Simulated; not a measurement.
Pu2+, configuration [Rn] 5f6 (the NIST ground configuration). All-electron calculation, Dirac Kohn-Sham, LDA (Slater exchange, Perdew-Wang correlation), spin-unpolarised, spherical densities, finite nucleus; open shells are shared between the two j in proportion to 2j + 1; Fermi nuclear charge, rms radius 5.8948 fm. Program: a radial shooting solver on a logarithmic mesh with Libxc functionals.

Normalised radial functions P(r) = r R(r) (large component), r in bohr:

r,6s1/2,5f5/2
0.001111,0.0758,0.0000
0.001494,0.0898,0.0000
0.002009,0.1045,0.0000
0.002701,0.1185,0.0000
0.003632,0.1296,0.0000
0.004883,0.1342,0.0000
0.006564,0.1270,0.0000
0.008826,0.1020,0.0001
0.01187,0.0533,0.0003
0.01595,-0.0201,0.0008
0.02145,-0.1082,0.0022
0.02884,-0.1821,0.0059
0.03877,-0.1940,0.0149
0.05213,-0.0985,0.0356
0.07008,0.0948,0.0786
0.09422,0.2645,0.1566
0.1267,0.2176,0.2730
0.1703,-0.0978,0.3986
0.229,-0.3804,0.4539
0.3054,-0.2163,0.3425
0.4106,0.3261,0.0176
0.5521,0.5516,-0.4273
0.7422,0.0233,-0.7896
0.9979,-0.7489,-0.9104
1.342,-1.0134,-0.7983
1.804,-0.7147,-0.5740
2.425,-0.3032,-0.3485
3.261,-0.0749,-0.1750
4.384,-0.0095,-0.0675
5.894,-0.0005,-0.0179

6s1/2: eigenvalue -62.302 eV, 5 radial nodes at r = 0.0148, 0.0613, 0.158, 0.346, 0.749 bohr, <r> = 1.42 bohr, 90 % of the charge inside 2.02 bohr. 5f5/2: eigenvalue -15.910 eV, 1 radial node at r = 0.416 bohr, <r> = 1.36 bohr, 90 % of the charge inside 2.24 bohr.

Time and hardware: the calculation behind this needed 0.31 s of wall time on one thread (processor not recorded).
